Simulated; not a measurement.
The numbers below are computed, except where a source is named.
All-electron atom: Hs3+ in [Rn] 5f14 6d4 7s1 (the NIST ground configuration). Level of theory: scalar-relativistic Kohn-Sham, SCAN, spin-polarised, spherical densities, finite nucleus; open shells are filled with parallel spins first (spin-orbit coupling, left out, can overturn this in heavy ions); meta-GGA in the generalised Kohn-Sham scheme; Fermi nuclear charge, rms radius 5.97 fm (estimated from 0.836 A^(1/3) + 0.57 fm) (a radial shooting solver on a logarithmic mesh with Libxc functionals).

Radial electron density D(r) = 4 pi r^2 rho(r):

```
   r/bohr * D(r) (the largest magnitude, 220, reaches the edge; | marks zero)
0.0007383 |         *
 0.001001 |             *
 0.001367 |                  *
 0.001853 |                       *
 0.002511 |                              *
  0.00343 |                                    *
 0.004649 |                                        *
 0.006351 |                                         *
 0.008607 |                                      *
  0.01176 |                                   *
  0.01594 |                                    *
  0.02177 |                                             *
   0.0295 |                                                      *
  0.03999 |                                                    *
  0.05463 |                                            *
  0.07404 |                                                *
   0.1011 |                                                      *
   0.1371 |                                        *
   0.1873 |                                      *
   0.2538 |                                       *
   0.3467 |                     *
   0.4699 |                *
   0.6369 |              *
   0.8701 |        *
    1.179 |    *
    1.611 | *
    2.183 |*
    2.983 *
    4.042 *
    5.522 *
```

D(r) has 5 maxima, at r = 0.00586, 0.0330, 0.0956, 0.225, 0.526 bohr, and minima at 0.0132, 0.0587, 0.163, 0.437 bohr, inside which lie 1.79, 10.60, 30.28, 62.92 electrons.

Time and hardware: the calculation behind this took 0.34 s of wall time on one thread (processor not recorded).
